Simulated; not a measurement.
`CCC(=N)F` + `OB(O)F` → `COB(O)F` + `CC(=N)F`  (substitution at a C–C bond)

Calculated with an electronic-structure code (gas phase, PBE0-D4/def2-TZVP geometries, no zero-point term in ΔE). CBS: MP2 limit from def2 TZ/QZ plus the TZ coupled-cluster correction, frozen cores. DFT in def2-TZVPP. B3LYP here is the variant with VWN-RPA as its local correlation; programs differ in this. One conformer a species, not always the lowest.

```
       level  ΔE (kJ/mol)
      PBE-D4         58.0
        PBE0         58.5
       B3LYP         52.6
MP2/def2-SVP         69.8
```

Task: What does CCSD(T)/CBS give? (An estimate is asked.)

Result: Computed: +61.6 kJ/mol. The listed levels differ from it by -3.6, -3.1, -9.0, 8.2 kJ/mol.

Largest T1 diagnostic among the species: 0.012.

In def2-TZVPP, CCSD(T) changes the Hartree–Fock value by +10.9 kJ/mol (the triples alone add +1.0 kJ/mol) and MP2 changes it by +16.1 kJ/mol. Leaving LDA and LC-ωPBE aside and taking each functional with its dispersion term where it has one, the values, not all of them listed here, spread over 9.4 kJ/mol, from BLYP-D4 to PBE-QIDH.

CCSD(T)/CBS has its own doubt, a few kJ/mol and more with outer-core shells, so smaller differences from it don't rank the levels.

Wall-clock times of runs on species here (6 to 11 atoms): BLYP-D4/def2-TZVPP single point (4 runs), 1.1 to 4.3 s each; PBE0-D4/def2-TZVP vibrational analysis (4 runs), 36 s to 2.7 min each. They ran on 2 to 4 threads of Arm Neoverse V1 (where recorded). Some hosts were shared, and the program was a development build.
